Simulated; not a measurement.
Species: At V. Configuration: [Hg] 6p1 (the NIST ground configuration).

Method: Dirac Kohn-Sham, BLYP, spin-unpolarised, spherical densities, point nucleus; open shells fill j = l - 1/2 first; computed with a radial shooting solver on a logarithmic mesh with Libxc functionals.

Energy parts (eV):
| part | energy |
|---|---|
| total | -623832.53 |
| kinetic | 736915.93 |
| electron-nucleus | -1584318.67 |
| Hartree | 234878.92 |
| exchange-correlation | -11308.71 |

Orbitals (lengths in bohr, moments of r in powers of bohr):
\begin{tabular}{lrrr}
orbital & occ. & eigenvalue (eV) & <r> \\ \hline
1s1/2 & 2 & -95809.14 & 0.01528 \\
2s1/2 & 2 & -17386.57 & 0.06355 \\
2p1/2 & 2 & -16718.98 & 0.05195 \\
2p3/2 & 4 & -14117.48 & 0.06125 \\
3s1/2 & 2 & -4272.675 & 0.1652 \\
3p1/2 & 2 & -3970.988 & 0.1559 \\
3p3/2 & 4 & -3384.523 & 0.1728 \\
3d3/2 & 4 & -2894.665 & 0.1498 \\
3d5/2 & 6 & -2771.385 & 0.1548 \\
4s1/2 & 2 & -1037.788 & 0.3630 \\
4p1/2 & 2 & -905.5556 & 0.3632 \\
4p3/2 & 4 & -759.0515 & 0.3983 \\
4d3/2 & 4 & -545.1148 & 0.4000 \\
4d5/2 & 6 & -517.8079 & 0.4110 \\
4f5/2 & 6 & -238.9906 & 0.4148 \\
4f7/2 & 8 & -232.4929 & 0.4207 \\
5s1/2 & 2 & -227.2879 & 0.7885 \\
5p1/2 & 2 & -180.0231 & 0.8337 \\
5p3/2 & 4 & -150.0494 & 0.9189 \\
5d3/2 & 4 & -82.7750 & 1.091 \\
5d5/2 & 6 & -78.7826 & 1.125 \\
5f5/2 & 0 & -22.3130 & 2.354 \\
5f7/2 & 0 & -22.1443 & 2.385 \\
6s1/2 & 2 & -57.3870 & 1.819 \\
6p1/2 & 1 & -45.1706 & 2.048 \\
6p3/2 & 0 & -40.5760 & 2.245 \\
7s1/2 & 0 & -24.6067 & 3.657 \\
\end{tabular}

The highest occupied level is 6p1/2 at -45.171 eV. Summed over all electrons, <r^2> = 39.64 bohr^2, which gives a Langevin (diamagnetic) susceptibility term of -31.4 x 10^-6 cm^3/mol. For comparison, the ionisation energy in NIST's Atomic Spectra Database is 50.390 eV (semi-empirical). In exact Kohn-Sham theory the highest level is minus the ionisation energy, but local and semilocal functionals leave it too shallow, through self-interaction and a potential that decays too fast; potentials with the right tail come closer. The density falls to 0.001 e/bohr^3 at r = 3.42 bohr.

Run on one thread of a shared host, so times are rough (Arm Neoverse V2): 0.18 s of CPU time, 0.18 s wall, 14 iterations on 2554 mesh points.

Beside tabulated values, note that spin-unpolarised runs miss the spin-polarisation part of the exchange energy of open shells.
